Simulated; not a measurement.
Ce+, 57 electrons, occupied as [Kr] 4d10 4f1 5s1 5p6 5d3 (not the ground configuration). Calculated with a radial shooting solver on a logarithmic mesh with Libxc functionals: Dirac Kohn-Sham, LDA (Slater exchange, VWN5 correlation), spin-unpolarised, spherical densities, point nucleus; open shells fill j = l - 1/2 first.

Spin-orbit splittings of the eigenvalues, e(l+1/2) - e(l-1/2), with zeta = 2 splitting/(2l+1) and mean radii in bohr:

[
 {"shell": "2p", "occ.": "6", "splitting (eV)": "446.1", "zeta (eV)": "297.4", "<r> j=l-1/2": "0.08798", "<r> j=l+1/2": "0.09418"},
 {"shell": "3p", "occ.": "6", "splitting (eV)": "87.61", "zeta (eV)": "58.41", "<r> j=l-1/2": "0.2683", "<r> j=l+1/2": "0.2805"},
 {"shell": "3d", "occ.": "10", "splitting (eV)": "18.83", "zeta (eV)": "7.533", "<r> j=l-1/2": "0.2515", "<r> j=l+1/2": "0.2553"},
 {"shell": "4p", "occ.": "6", "splitting (eV)": "18.96", "zeta (eV)": "12.64", "<r> j=l-1/2": "0.6560", "<r> j=l+1/2": "0.6836"},
 {"shell": "4d", "occ.": "10", "splitting (eV)": "3.326", "zeta (eV)": "1.330", "<r> j=l-1/2": "0.7382", "<r> j=l+1/2": "0.7479"},
 {"shell": "4f", "occ.": "1", "splitting (eV)": "0.3467", "zeta (eV)": "0.09904", "<r> j=l-1/2": "1.059", "<r> j=l+1/2": "1.069"},
 {"shell": "5p", "occ.": "6", "splitting (eV)": "2.891", "zeta (eV)": "1.928", "<r> j=l-1/2": "1.684", "<r> j=l+1/2": "1.766"},
 {"shell": "5d", "occ.": "3", "splitting (eV)": "0.2425", "zeta (eV)": "0.09701", "<r> j=l-1/2": "2.655", "<r> j=l+1/2": "2.704"},
 {"shell": "6p", "occ.": "0", "splitting (eV)": "0.3099", "zeta (eV)": "0.2066", "<r> j=l-1/2": "4.797", "<r> j=l+1/2": "5.001"}
]

Time and hardware: the calculation behind this took 0.19 s of wall time on one thread (processor not recorded).
